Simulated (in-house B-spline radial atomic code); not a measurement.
Configurations of Rn5+, with energies counted from [Xe] 4f14 5d10 6s2 (6p1/2)1. Computed with a radial B-spline atomic code at the basis-set limit: Dirac-Hartree-Fock, average of each configuration as written, Fermi nucleus of rms radius 5.6915 fm. Energies include first-order Breit, QED and recoil terms.

Occupations are held fixed; configurations that lie above the ionisation limit could autoionise.

```csv
configuration,E - E(ref) (eV),highest orbital,its <r> (bohr)
[Xe] 4f14 5d10 6s2 (6p3/2)1,5.5754,6p3/2,2.093
[Xe] 4f14 5d10 6s2 (7d5/2)1,40.823,7d5/2,4.877
[Xe] 4f14 5d10 6s1 (6p1/2)1 (6f5/2)1,53.195,6f5/2,4.184
[Xe] 4f14 5d10 6s1 (6p1/2)1 (8f5/2)1,65.441,8f5/2,9.807
[Kr] (4d3/2)4 (4d5/2)5 4f14 5s2 5p6 5d10 6s2 (6p1/2)1 (9d3/2)1,590.02,9d3/2,10.3
[Kr] (4d3/2)4 (4d5/2)5 4f14 5s2 5p6 5d10 6s2 (6p3/2)1 (10f7/2)1,601.21,10f7/2,17.19
```

**Question.** Order these further configurations by energy, lowest first.
A. [Kr] (4d3/2)3 (4d5/2)6 4f14 5s2 5p6 5d10 (5g9/2)1 6s2 (6p3/2)1
B. [Kr] 4d10 4f14 5s2 (5p1/2)2 (5p3/2)3 5d10 (5f7/2)1 6s2 (6p1/2)1
C. [Xe] 4f14 5d10 (5g9/2)1 6s1 (6p1/2)1
D. [Xe] 4f14 (5d3/2)3 (5d5/2)6 6s2 (6p1/2)1 9s1
E. [Xe] 4f14 5d10 6s2 (9d5/2)1

**Answer.** E (52.956 eV), C (56.986 eV), D (97.734 eV), B (152.47 eV), A (617.34 eV).

**Question.** How far above the reference does [Xe] (4f5/2)6 (4f7/2)7 5d10 (5f5/2)1 6s2 (6p1/2)1 lie?

**Answer.** 246.73 eV; its least bound orbital is 5f5/2 with <r> = 1.764 bohr.

**Question.** How far above the reference does [Xe] 4f14 5d10 6s2 (8p3/2)1 lie?

**Answer.** 44.761 eV; its least bound orbital is 8p3/2 with <r> = 6.247 bohr.

Timing: 14 timed runs behind this took 1.6 to 2 s of wall time each (median 1.7 s), on one thread (processor not recorded).
